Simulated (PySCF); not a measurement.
**1,1-elimination**

Start structure (CH5F2NSi, closed shell), relaxed at PBE0-D4/def2-TZVP:

```csv
atom,x (Å),y (Å),z (Å)
Si1,-0.9102,0.6779,0.8378
N2,0.3759,-0.2120,0.2228
C3,0.7259,-0.3712,-1.1756
H4,-1.0506,0.4347,2.2816
F5,-2.2430,0.2982,0.0598
F6,-0.7843,2.2479,0.6072
H7,1.0728,-0.5431,0.8696
H8,-0.1221,-0.0870,-1.8009
H9,1.5784,0.2507,-1.4676
H10,0.9617,-1.4136,-1.4055
```

The step: CH₅F₂NSi ([CH3][NH][SiH]([F])[F]) → CH₅N ([CH3][NH2]) + SiF₂ (still joined by a long Si–N bond); bonds formed: N2–H4; bonds broken: Si1–H4; bonds weakened to dative contacts: Si1–N2. PySCF 2.14 with density fitting (its default auxiliary sets; JK sets also for MP2 and CCSD(T)); basis: def2-TZVPP and def2-QZVPP; cores frozen in the correlated methods. Extrapolation: Hartree–Fock as exp(−7.88 √X), correlation as X^−2.97. Energies below are by CCSD(T) at an estimated basis limit (MP2 extrapolated from triple and quadruple zeta, plus CCSD(T) − MP2 in triple zeta).

Q: What are the electronic barrier and the energy of the step, from the start structure to the end structure? (Judge from chemistry; the value comes from the calculation.)

A: The calculation gives: Barrier 312.8 kJ/mol; step energy 132.8 kJ/mol (uphill); reverse barrier, their difference, 180.0 kJ/mol. Barrier and step energy count from the start structure, the reverse barrier from the end structure.

The saddle point: One imaginary mode of 1483i cm⁻¹.
| pair | start (Å) | saddle (Å) | end (Å) |
| --- | --- | --- | --- |
| N2–H4 | 2.59 | 1.41 | 1.02 |
| Si1–N2 | 1.68 | 1.83 | 2.08 |
| Si1–H4 | 1.47 | 1.62 | 2.56 |

Zero-point energy (harmonic, PBE0-D4): ZPE is 183.1 kJ/mol at the start and 175.1 kJ/mol at the saddle, so the barrier goes from 312.8 to 304.8 kJ/mol.

T1 diagnostic: at most 0.014. The restricted Hartree–Fock reference is unstable towards an unrestricted one at one or more of these structures.

Losses and insertions of silylenes and their heavier kin drive the gas-phase chemistry of silicon and germanium vapour deposition.

Labels in which every atom is bracketed show which atoms are joined, not bond orders.

For scale, one of the runs: CCSD(T)/def2-TZVPP, 236 basis functions, launched by `OMP_NUM_THREADS=4 python run.py`. Hardware: 4 CPU threads of an Intel Xeon, shared host. Wall time 31 min; peak host memory 5.2 GiB.
